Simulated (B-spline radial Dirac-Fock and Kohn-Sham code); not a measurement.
## Energy-loss ionisation edge O1 of Am

System: atomic americium, [Rn] 5f7 7s2. Level of theory: the first Born approximation with generalised oscillator strengths from a Dirac-Hartree-Slater potential (longitudinal and transverse terms; continuum final states only, so no white lines or fine structure); an atomic code on a B-spline grid. The edge is taken at 365.0 eV (tabulated value).

Generalised oscillator strength df/dE of the whole subshell in 10⁻³ per eV, against momentum transfer:

```tsv
q (1/a₀)	20 eV above	50 eV above	80 eV above	250 eV above
0.0400	0.408	0.392	0.373	0.279
0.0527	0.408	0.392	0.373	0.279
0.0695	0.409	0.393	0.373	0.279
0.0916	0.410	0.393	0.373	0.279
0.121	0.411	0.393	0.373	0.279
0.159	0.414	0.394	0.374	0.280
0.210	0.416	0.395	0.374	0.280
0.277	0.420	0.396	0.375	0.280
0.365	0.425	0.399	0.377	0.281
0.481	0.434	0.405	0.380	0.282
0.634	0.450	0.415	0.386	0.285
0.836	0.485	0.437	0.400	0.289
1.10	0.564	0.485	0.431	0.296
1.45	0.749	0.604	0.510	0.310
1.91	1.17	0.899	0.725	0.340
2.52	2.02	1.58	1.29	0.421
3.33	3.25	2.77	2.48	0.689
4.39	3.76	3.66	3.75	1.51
5.78	2.24	2.54	3.08	2.66
7.62	0.414	0.572	0.882	1.90
10.0	0.00756	0.0179	0.0521	0.315
13.2	0.00256	0.00269	0.00282	0.00562
17.5	0.00356	0.00386	0.00428	0.00703
23.0	0.000438	0.000528	0.000587	0.00106
30.3	5.53e-05	6.15e-05	6.45e-05	8.06e-05
40.0	4.06e-05	4.65e-05	4.99e-05	7.04e-05
```

As q goes to zero the values tend to the optical oscillator strength. At 250 eV above the edge the largest value on this grid is at q = 5.78 per a₀; a free electron at rest would take up the loss of 615 eV at q = 6.72 per a₀, where the Bethe ridge forms once the loss is well above the edge energy.

Values without a named source are computed, but for edge energies of neutral atoms, which are taken from tables.
